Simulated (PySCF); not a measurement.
**BP86 on Rn²⁺ (radon, charge +2)**

Configuration: [Xe] 4f14 5d10 6s2 6p4, high-spin 3P determinant. All numbers are calculated (PySCF 2.14, a scalar-relativistic core potential, in def2-TZVP with the def2 core potential (60 electrons)).

* Total energy: -287.6975 hartree
* One-electron energy: -481.5074 hartree
* Hartree (Coulomb) energy: 214.0410 hartree
* Exchange-correlation energy: -20.2311 hartree
* ⟨S²⟩: 2.0020
* ⟨L²⟩: 2.018
* Sum of ⟨r⟩: 30.39 bohr
* Sum of ⟨r²⟩: 49.55 bohr²
* Traceless quadrupole moment −½Σ⟨3z² − r²⟩ along its main axis: -1.96 e·bohr²
* Time after the integrals: 0.92 s of wall time on 1 thread of Neoverse-V2 (shared host)

```tsv
shell	electrons	mean orbital energy (hartree)	spread (hartree)	rms radius, mean of both spins (bohr)
5s α	1	-8.04339	0	0.824
5s β	1	-8.03514	0	0.824
5p α	3	-5.46313	0.02556	0.930
5p β	3	-5.45614	0.01955	0.930
5d α	5	-2.42607	0.02960	1.15
5d β	5	-2.41415	0.02031	1.15
6s α	1	-1.51044	0	1.91
6s β	1	-1.46074	0	1.91
6p α	3	-0.94824	0.04385	2.37
6p β	1	-0.89469	0	2.37
```

Energies and moments cover only the electrons outside the core potential. Spin-orbit coupling is strong in this species (close to jj coupling), so the high-spin LS determinant is a model state, not a physical level.
